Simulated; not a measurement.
Consider the cleavage of the B–Ge bond: `F[BH][GeH2][SH]` + `N[CH2][SnH3]` → `FBN[CH2][SnH3]` + `[SH][GeH3]`.

Isolated molecules relaxed with PBE0-D4/def2-TZVP; ΔE leaves out vibrations. CBS: MP2 limit from def2 TZ/QZ plus the TZ coupled-cluster correction, frozen cores. Elements past krypton have def2 core potentials. For Ge, Sn outer-core shells are correlated without core-valence functions, which leaves a few kJ/mol of doubt a bond. Scalar relativity is left out up to krypton. Each species was taken in one conformer, which may not be the lowest.

```csv
species,CCSD(T)/CBS(def2) energy (Eh)
`F[BH][GeH2][SH]`,-2600.93372
`N[CH2][SnH3]`,-310.95215
`FBN[CH2][SnH3]`,-435.64520
`[SH][GeH3]`,-2476.30083
```

(1) Work out ΔE.

Largest T1 diagnostic among the species: 0.013.

Answers

(1) ΔE = (-435.64520) + (-2476.30083) − (-2600.93372) − (-310.95215) = -0.06016 Eh = -158.0 kJ/mol.

From PBE to PBE0 (25 % exact exchange), in def2-TZVPP and without D4, ΔE moves by −4.2 kJ/mol. At CCSD(T), def2-SVP lies −23.5 kJ/mol from the extrapolated value and def2-TZVPP −2.0 kJ/mol.

Wall times of runs on species here (6 to 12 atoms): PBE0-D4/def2-TZVPP single point (4 runs), 1.6 to 6.5 s each; PBE0-D4/def2-TZVP vibrational analysis (4 runs), 33 s to 3.5 min each. They ran on 2 to 4 threads of Arm Neoverse N1 or Arm Neoverse V2 (where recorded). Some hosts were shared, and the program was a development build.
